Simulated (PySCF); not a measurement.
ECD: `N#C[SiH2][C@H]1C[Si@H]1[Se][SiH3]`, C$_{3}$H$_{9}$NSeSi$_{3}$

Geometry:
```
atom   x (Å)   y (Å)   z (Å)
  N1  -0.548  -3.399   0.300
  C2  -0.616  -2.384   0.828
 Si3  -0.707  -0.715   1.670
  C4  -1.363   0.451   0.347
  C5  -1.277   1.972   0.606
 Si6  -0.305   1.414  -0.901
 Se7   1.961   1.353  -0.730
 Si8   2.405  -0.735  -1.568
  H9  -1.616  -0.861   2.811
 H10   0.656  -0.386   2.094
 H11  -2.331   0.148  -0.039
 H12  -2.202   2.520   0.492
 H13  -0.748   2.272   1.500
 H14  -0.808   1.640  -2.247
 H15   1.891  -0.758  -2.933
 H16   1.742  -1.711  -0.716
 H17   3.858  -0.809  -1.524
```

Method used: PySCF 2.14.0, TDDFT BHandHLYP/def2-SVPD circular dichroism and optical rotation, one conformer, gas phase. Geometry: GFN2-xTB.

The molecule is flexible and this is one conformer; a measurement averages over conformers. The calculation is non-relativistic, which matters for the atoms heavier than Zn.

Task: Assign R or S to each stereocentre.

Result: C4 R, Si6 R.

Task: List the lowest 8 singlet excitations with oscillator and rotatory strengths.

Result: Rotatory strengths R in 10⁻⁴⁰ esu² cm², velocity form and length form (origin at the centre of mass); f in length form.
| state | E (eV) | λ (nm) | f | R (velocity) | R (length) | main |
| --- | --- | --- | --- | --- | --- | --- |
| 1 | 5.59 | 222 | 0.008 | +3.4 | +2.1 | HOMO→LUMO 0.76, HOMO−1→LUMO 0.10 |
| 2 | 5.63 | 220 | 0.010 | -3.3 | -2.7 | HOMO→LUMO+1 0.61, HOMO−1→LUMO+1 0.11 |
| 3 | 6.11 | 203 | 0.006 | +43.6 | +42.6 | HOMO−1→LUMO+1 0.54, HOMO−1→LUMO 0.13 |
| 4 | 6.15 | 201 | 0.064 | +12.3 | +12.2 | HOMO→LUMO+2 0.23, HOMO→LUMO+3 0.19 |
| 5 | 6.27 | 198 | 0.215 | +123.7 | +116.6 | HOMO−1→LUMO 0.59, HOMO−1→LUMO+1 0.13 |
| 6 | 6.42 | 193 | 0.019 | -34.3 | -32.2 | HOMO−1→LUMO+2 0.37, HOMO→LUMO+2 0.27 |
| 7 | 6.76 | 183 | 0.012 | -55.5 | -55.0 | HOMO→LUMO+4 0.57, HOMO→LUMO+5 0.11 |
| 8 | 6.90 | 180 | 0.009 | -0.5 | -0.3 | HOMO→LUMO+3 0.16, HOMO−1→LUMO+3 0.14 |

Among the states computed, the strongest CD band (largest |R|) is state 5. The largest dissymmetry factor in size, g = 4R/(D+G), with D and G the electric and magnetic dipole strengths, is +0.058 for state 3 (velocity form, f = 0.007), among bands with |R| over 0.5. The mirror image has the same energies and oscillator strengths and all R with the opposite sign.

The PySCF run behind this (17 atoms in its input) took 2.5 min on one thread of Arm Neoverse V2, with a peak memory of 1.2 GiB. The host was shared with other jobs.
